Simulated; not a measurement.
All-electron atom: Os3+ in [Xe] 4f14 5d5. Calculated with a radial shooting solver on a logarithmic mesh with Libxc functionals: non-relativistic Kohn-Sham, BLYP, spin-unpolarised, spherical densities, point nucleus; relativity is left out, which matters for an element this heavy.

Normalised radial functions P(r) = r R(r), r in bohr:

r	4s	4p	5p
0.001016	0.0953	0.0022	0.0009
0.001344	0.1229	0.0038	0.0015
0.001792	0.1582	0.0067	0.0027
0.002391	0.2012	0.0117	0.0047
0.003163	0.2501	0.0199	0.0079
0.004219	0.3056	0.0339	0.0135
0.005627	0.3611	0.0572	0.0228
0.007445	0.4056	0.0933	0.0372
0.00993	0.4248	0.1506	0.0600
0.01324	0.3932	0.2351	0.0936
0.01752	0.2866	0.3467	0.1379
0.02337	0.0788	0.4847	0.1926
0.03117	-0.2182	0.6167	0.2446
0.04125	-0.5215	0.6772	0.2675
0.05502	-0.6935	0.5732	0.2239
0.07338	-0.5290	0.2154	0.0785
0.09709	0.0250	-0.3445	-0.1454
0.1295	0.7422	-0.8758	-0.3492
0.1727	1.0045	-0.9107	-0.3375
0.2285	0.3708	-0.2064	-0.0228
0.3048	-0.8694	0.9310	0.4201
0.4065	-1.6908	1.6531	0.5482
0.5422	-1.5074	1.4900	0.1186
0.7174	-0.8075	0.8438	-0.5694
0.9568	-0.2520	0.2910	-1.0318
1.276	-0.0429	0.0576	-0.9806
1.689	-0.0038	0.0062	-0.6142
2.252	-0.0001	0.0003	-0.2508
3.004	0.0000	0.0000	-0.0632
3.974	0.0000	0.0000	-0.0092
5.301	0.0000	0.0000	-0.0006

4s: eigenvalue -557.71 eV, 3 radial nodes at r = 0.0254, 0.0961, 0.250 bohr, <r> = 0.473 bohr, 90 % of the charge inside 0.677 bohr. 4p: eigenvalue -469.06 eV, 2 radial nodes at r = 0.0824, 0.241 bohr, <r> = 0.479 bohr, 90 % of the charge inside 0.694 bohr. 5p: eigenvalue -76.945 eV, 3 radial nodes at r = 0.0816, 0.232, 0.570 bohr, <r> = 1.20 bohr, 90 % of the charge inside 1.74 bohr.

Run time: the calculation behind this took 0.11 s of wall time on one thread (processor not recorded).
